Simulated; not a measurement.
**Molecular dynamics of Th$_{16}$HF**

input.yaml

```yaml
accuracy: low
crystal:
  lattice:
    - [10.16, 0.0, 0.0]
    - [0.0, 7.184205, 0.0]
    - [0.0, 0.0, 20.388154]
  atoms:
    - { symbol: Th, position: [0.25, 0.25, 0.0490481] }
    - { symbol: Th, position: [0.75, 0.25, 0.0490481] }
    - { symbol: Th, position: [0.25, 0.75, 0.0490481] }
    - { symbol: Th, position: [0.75, 0.75, 0.0490481] }
    - { symbol: Th, position: [0.0, 0.0, 0.137141] }
    - { symbol: Th, position: [0.5, 0.0, 0.137141] }
    - { symbol: Th, position: [0.0, 0.5, 0.137141] }
    - { symbol: Th, position: [0.5, 0.5, 0.137141] }
    - { symbol: Th, position: [0.25, 0.25, 0.2252339] }
    - { symbol: Th, position: [0.75, 0.25, 0.2252339] }
    - { symbol: Th, position: [0.25, 0.75, 0.2252339] }
    - { symbol: Th, position: [0.75, 0.75, 0.2252339] }
    - { symbol: Th, position: [0.0, 0.0, 0.3133267] }
    - { symbol: Th, position: [0.5, 0.0, 0.3133267] }
    - { symbol: Th, position: [0.0, 0.5, 0.3133267] }
    - { symbol: Th, position: [0.5, 0.5, 0.3133267] }
    - { symbol: F, position: [0.2545648, 0.7663128, 0.5527588] }
    - { symbol: H, position: [0.1737274, 0.7967939, 0.572378] }
basis:
  ecutwfc: 420.0
kpoints:
  mp_grid: { grid: [2, 3, 1] }
hamiltonian:
  xc: pbe
scf:
  occupations: { method: fermi_dirac, width: 0.1 }
  lower_state_search: "off"
md:
  timestep: 0.5
  n_steps: 170
  ensemble: nve
  initial_velocities: zero
  seed: 806167
  initial_site_velocities:
    - { site: 16, velocity: [0.0, 0.0, -0.009821] }
    - { site: 17, velocity: [0.0, 0.0, -0.009821] }
  constraints: [{ sites: [0, 1, 2, 3] }]
```

Run as:

```bash
$ dft run input.yaml --threads 4 --pin off --max-ram 10240MiB --backend cpu --events-out ev --progress --plain --runs-dir out
```

It starts from an unrelaxed structure (largest force component 0.61 eV/Å).

Output, in part (step lines):

```
md step     0: t =     0.00 fs  T =    55.3 K  F+E_penalty+E_count = -212551.74692342 eV  E_kin = 0.099998 eV  conserved = -212551.64692592 eV  (10 SCF iters)
md step     1: t =     0.50 fs  T =    55.4 K  F+E_penalty+E_count = -212551.74715919 eV  E_kin = 0.100227 eV  conserved = -212551.64693173 eV  (5 SCF iters)
md step     2: t =     1.00 fs  T =    55.7 K  F+E_penalty+E_count = -212551.74768213 eV  E_kin = 0.100736 eV  conserved = -212551.64694632 eV  (6 SCF iters)
md step     3: t =     1.50 fs  T =    56.0 K  F+E_penalty+E_count = -212551.74826516 eV  E_kin = 0.101303 eV  conserved = -212551.64696254 eV  (6 SCF iters)
md step     4: t =     2.00 fs  T =    56.2 K  F+E_penalty+E_count = -212551.74865760 eV  E_kin = 0.101686 eV  conserved = -212551.64697200 eV  (6 SCF iters)
md step     5: t =     2.50 fs  T =    56.2 K  F+E_penalty+E_count = -212551.74871540 eV  E_kin = 0.101746 eV  conserved = -212551.64696933 eV  (2 SCF iters)
md step     6: t =     3.00 fs  T =    56.1 K  F+E_penalty+E_count = -212551.74848307 eV  E_kin = 0.101528 eV  conserved = -212551.64695544 eV  (3 SCF iters)
md step     7: t =     3.50 fs  T =    55.9 K  F+E_penalty+E_count = -212551.74817781 eV  E_kin = 0.101240 eV  conserved = -212551.64693764 eV  (3 SCF iters)
[... lines left out ...]
md step   170: t =    85.00 fs  T =   199.1 K  F+E_penalty+E_count = -212552.00729122 eV  E_kin = 0.360358 eV  conserved = -212551.64693329 eV  (6 SCF iters)
```

The steps, from the saved trajectory:

```
time (fs)  T (K)  potential energy less start (eV)  conserved less start (meV/atom)
        0     55                             0.000                             0.00
      2.5     56                            -0.002                             0.00
        5     56                            -0.002                             0.00
      7.5     57                            -0.004                             0.00
       10     59                            -0.007                             0.00
     12.5     60                            -0.008                             0.00
       15     62                            -0.013                             0.00
     17.5     64                            -0.016                             0.00
       20     67                            -0.021                             0.00
     22.5     70                            -0.026                             0.00
       25     72                            -0.031                             0.00
     27.5     76                            -0.038                             0.00
       30     79                            -0.043                             0.00
     32.5     83                            -0.051                             0.00
       35     87                            -0.058                             0.00
     37.5     91                            -0.065                             0.00
       40     96                            -0.075                             0.00
     42.5    100                            -0.082                             0.00
       45    106                            -0.091                             0.00
     47.5    111                            -0.100                             0.00
       50    115                            -0.109                             0.00
     52.5    121                            -0.119                             0.00
       55    126                            -0.128                             0.00
     57.5    132                            -0.139                             0.00
       60    137                            -0.149                             0.00
     62.5    143                            -0.159                             0.00
       65    149                            -0.170                             0.00
     67.5    154                            -0.179                             0.00
       70    161                            -0.192                             0.00
     72.5    167                            -0.202                             0.00
       75    173                            -0.213                             0.00
     77.5    180                            -0.225                             0.00
       80    186                            -0.236                             0.00
     82.5    193                            -0.249                             0.00
       85    199                            -0.260                             0.00
```

All steps were run. The conserved energy stayed within 0.0027 meV per atom of its start (net change -0.00039 meV per atom), so the integration is sound. A run of 0.085 ps of so small a system gives no equilibrium averages. Limits of this set-up: coarse k mesh, slab without dipole correction, no dispersion correction for a molecule that may bind weakly, a typed lattice constant that wasn't relaxed here, low accuracy level.

Mean squared displacements from the first frame to the last: Th 0.00 Å², F 0.69 Å², H 1.96 Å².

Last frame:

```xyz
18
Lattice="10.1600 0.0000 0.0000 0.0000 7.1842 0.0000 0.0000 0.0000 20.3882" Properties=species:S:1:pos:R:3
Th 2.540 1.796 1.000
Th 7.620 1.796 1.000
Th 2.540 5.388 1.000
Th 7.620 5.388 1.000
Th 0.000 0.000 2.752
Th 5.080 0.000 2.752
Th 0.000 3.592 2.752
Th 5.080 3.592 2.752
Th 2.540 1.796 4.629
Th 7.620 1.796 4.629
Th 2.540 5.388 4.628
Th 7.620 5.388 4.630
Th 0.000 0.000 6.303
Th 5.079 0.000 6.306
Th 0.001 3.592 6.305
Th 5.079 3.592 6.306
F 2.597 5.493 10.441
H 1.783 5.940 10.285
```

Run time: 40 min on 4 threads of AMD EPYC 7B13 (Zen 3) (shared host), peak memory 3.4 GiB.
